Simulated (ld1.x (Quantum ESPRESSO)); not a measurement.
Po, TM: configuration errors across variants

ld1.x (Quantum ESPRESSO) 7.5 input, shortened:

```
&input
   title='Po', zed=84., rel=1, dft='PBESOL', iswitch=3,
   config='[Xe] 4f14 5d10 6s2 6p4'
 /
 &inputp
   pseudotype=2, tm=.true., lloc=2,
   nlcc=.false.
 /
3
6S  1  0   2.00   0.00  1.55  1.55  0.0
6P  2  1   4.00   0.00  2.45  2.45  0.0
5D  3  2  10.00   0.00  1.55  1.55  0.0
 &test
   configts(1)='5d10 6s2 6p4'
 /
```

All-electron excitation energies from the reference (eV): (1) 5d10 6s2 6p3 9.247; (2) 5d10 6s2 6p2 26.297; (3) 5d10 6s2 6p1 51.863; (4) 5d10 6s1 6p4 21.438; (5) 5d10 6s2 6p4.3 -1.392; (6) 5d10 6s2 6p0 86.483.

Tests that are not counted but printed errors over 1 eV. “base”: 5d9 6s2 6p4 (solver errors, printed error -160 eV). “wave 6p (bound): rc 2.45 bohr becomes 6p (bound): rc 2.74 bohr”: 5d9 6s2 6p4 (solver errors, printed error -1855 eV). “core correction a·sin(br)/r model core inside 0.80 bohr”: 5d10 6s2 6p1 (solver errors, printed error -5.2 eV); 5d9 6s2 6p4 (solver errors, printed error -160 eV). “all radii scaled by about 1.37 (s 2.12, p 3.34, d 2.12 bohr)”: 5d9 6s2 6p4 (solver errors, printed error -162 eV). “wave 5d (bound): rc 1.55 bohr becomes 5d (bound): rc 1.46 bohr”: 5d9 6s2 6p4 (solver errors, printed error -1863 eV).

1 further variants failed, have other tests or too few solved ones, and are left out.

A true bound ghost makes a file unfit for plane-wave use even where its test errors are small: the radial tests pick states by their node count and pass the ghost by. Where a test does run into it, the solver fails or the error is huge.

Errors AE − PS in meV (a dash: test not solved or not reliable):

```csv
change,(1),(2),(3),(4),(5),(6),bound ghosts
base,-6.4,-21,-4118,-17,+0.4,-49,"s, p"
wave 6p (bound): rc 2.45 bohr becomes 6p (bound): rc 2.74 bohr,-7.2,-26,-3342,-14,+0.4,-94,"s, p"
core correction a·sin(br)/r model core inside 0.80 bohr,-6.2,-20,–,-19,+0.4,-60,"s, p"
"all radii scaled by about 1.37 (s 2.12, p 3.34, d 2.12 bohr)",-16,-65,-1408,-28,-0.1,-285,"s, p"
wave 5d (bound): rc 1.55 bohr becomes 5d (bound): rc 1.46 bohr,-6.6,-22,-4048,-18,+0.4,-49,"s, p"
```

(1) Give the same row for: wave 6s (bound): rc 1.55 bohr becomes 6s (bound): rc 2.04 bohr.

## Answers

(1) -6.3, -20, –, -16, +0.4, -41; bound ghosts: s, p. Not counted: 5d10 6s2 6p1 (an occupied level unbound or not found, printed error -4.6 eV); 5d9 6s2 6p4 (solver errors, printed error -160 eV).

Cost: 6 timed runs behind this took 1.8 to 6.5 s of wall time each (median 3.9 s), on one thread (processor not recorded).
